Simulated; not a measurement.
`BSC` + `N#CO` → `BOC#N` + CH₃SH at 298.15 K and 1 bar (ligand exchange at a B–S bond).

Program: an electronic-structure code. Geometries: PBE0-D4/def2-TZVP. ΔE: electronic, gas phase. CBS: MP2 limit from def2 TZ/QZ plus the TZ coupled-cluster correction, frozen cores. This one scheme is used for every species. One conformer a species, not always the lowest.

| species | CCSD(T)/CBS energy (Eh) | H − E (kJ/mol) | S (J/(mol·K)) |
| --- | --- | --- | --- |
| `BSC` | -463.64092 | 171.9 | 287.7 |
| `N#CO` | -168.48100 | 68.5 | 241.1 |
| `BOC#N` | -193.90056 | 103.7 | 273.5 |
| CH₃SH | -438.22835 | 133.0 | 253.2 |

H − E and S are ideal-gas, rigid-rotor, harmonic terms from PBE0-D4/def2-TZVP, for one conformer and one mirror image of each species. 1 Eh = 2625.50 kJ/mol, R = 8.31446 J/(mol·K).

By hand: ΔE, ΔH, ΔS and ΔG.

ΔE = (-193.90056) + (-438.22835) − (-463.64092) − (-168.48100) = -0.00699 Eh = -18.4 kJ/mol. Δ(H − E) = 103.7 + 133.0 − 171.9 − 68.5 = -3.7, so ΔH = -22.1 kJ/mol. ΔS = 273.5 + 253.2 − 287.7 − 241.1 = -2.1 J/(mol·K). ΔG = -22.1 − 298.15 × (-2.1)/1000 = -21.5 kJ/mol.

By hand: the equilibrium constant, and the temperature at which ΔG would vanish if ΔH and ΔS stayed fixed.

log₁₀ K = −ΔG/(RT ln 10) = 3.8. ΔG = 0 at ΔH/ΔS = 10524 K, far beyond where these terms or the molecules hold.

The number of gas molecules stays the same, so ΔS is small and ΔH decides. A doubt of 5 kJ/mol in ΔE shifts log₁₀ K by 0.9 here. Other conformers and mirror images would add mixing entropy, several J/(mol·K) or more a flexible species. These are equilibria of isolated gas molecules and say nothing of rates. Largest T1 diagnostic: 0.016 (customary marks: 0.02 for closed shells, 0.045 for open ones).

Wall times of runs on species here (4 to 8 atoms): PBE0-D4/def2-TZVP relaxation (4 runs), 2.7 to 18 s each; PBE0-D4/def2-TZVP vibrational analysis (4 runs), 7.5 to 47 s each. They ran on 2 to 4 threads of various AMD EPYC, Arm Neoverse and Intel Xeon processors (where recorded). Some hosts were shared with other jobs. The program was a development build.
